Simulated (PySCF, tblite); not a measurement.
Isomers of C5H8FO2 (doublet state). Level: GFN2-xTB in tblite, geometry and Hessian alike; calculated harmonic values, unscaled, isolated species. This tight-binding method is rough: wavenumbers can miss measured ones by several per cent, in bad cases by 10 to 20. One conformer each. Open shells enter through the occupations alone, without spin polarisation, and single modes of such species can be off by tens of per cent.

Electronic energies: B3LYP/pcH-1 single points on the GFN2-xTB geometries (PySCF, gas phase).

```csv
SMILES,"electronic energy, lowest = 0 (kcal/mol)"
CCO[C@H]1OC[C]1F,21.8
[CH2][C@H](F)C1OCCO1,7.6
CCO[C@@H]1O[CH][C@H]1F,15.7
[CH2]CO[C@@H]1OC[C@H]1F,23.2
C[CH]O[C@@H]1OC[C@H]1F,15.7
C[C@H](F)[C@@H]1O[CH]CO1,0.0
```

Task: How do GFN2-xTB zero-point energies change the relative energies?

Result: 
| SMILES | ZPE (kcal/mol) | of it from modes above 1550 cm⁻¹ | electronic (kcal/mol) | with ZPE, lowest = 0 (kcal/mol) | lowest mode (cm⁻¹) | rings |
| --- | --- | --- | --- | --- | --- | --- |
| C[C@H](F)[C@@H]1O[CH]CO1 | 77.2 | 34.0 | 0.0 | 0.0 | 33 | 1 |
| [CH2][C@H](F)C1OCCO1 | 76.7 | 34.3 | 7.6 | 7.1 | 54 | 1 |
| C[CH]O[C@@H]1OC[C@H]1F | 76.4 | 34.0 | 15.7 | 14.9 | 49 | 1 |
| CCO[C@@H]1O[CH][C@H]1F | 77.1 | 34.2 | 15.7 | 15.6 | 49 | 1 |
| CCO[C@H]1OC[C]1F | 77.0 | 33.5 | 21.8 | 21.6 | 56 | 1 |
| [CH2]CO[C@@H]1OC[C@H]1F | 75.7 | 34.0 | 23.2 | 21.7 | 51 | 1 |

The zero-point energies span 1.5 kcal/mol, from `[CH2]CO[C@@H]1OC[C@H]1F` to `C[C@H](F)[C@@H]1O[CH]CO1`. The order is unchanged.

Task: And how do the electronic energies of GFN2-xTB itself compare?

Result: `C[C@H](F)[C@@H]1O[CH]CO1` 0.0; `[CH2][C@H](F)C1OCCO1` 11.7; `C[CH]O[C@@H]1OC[C@H]1F` 19.2; `CCO[C@@H]1O[CH][C@H]1F` 19.2; `CCO[C@H]1OC[C]1F` 25.4; `[CH2]CO[C@@H]1OC[C@H]1F` 29.0 kcal/mol, lowest = 0. Against the energies above, taken from the same isomer `C[C@H](F)[C@@H]1O[CH]CO1`, the largest difference is 5.8 kcal/mol.

Task: What do entropy and thermal enthalpy add at 298.15 K and 1 bar (rigid rotor, harmonic oscillator, one conformer each)?

Result: 
```
                  SMILES  point group  symmetry number  S (cal/(mol K))  H − H(0) (kcal/mol)  ZPE + H − H(0) − TS (kcal/mol)
C[C@H](F)[C@@H]1O[CH]CO1           C1                1             92.6                 5.84                            55.4
    [CH2][C@H](F)C1OCCO1           C1                1             90.9                 5.83                            55.4
  C[CH]O[C@@H]1OC[C@H]1F           C1                1             96.3                 6.25                            53.9
  CCO[C@@H]1O[CH][C@H]1F           C1                1             92.4                 5.95                            55.5
        CCO[C@H]1OC[C]1F           C1                1             93.7                 6.03                            55.1
 [CH2]CO[C@@H]1OC[C@H]1F           C1                1             93.9                 6.10                            53.8
```

S holds R ln(2S + 1) for the spin.

Wall-clock times with 16 atoms in the input: PySCF (6 runs), 50 to 78 s each. They ran on one thread of various AMD EPYC and Arm Neoverse processors. Each time covers all that its run computed. The hosts were shared with other jobs.
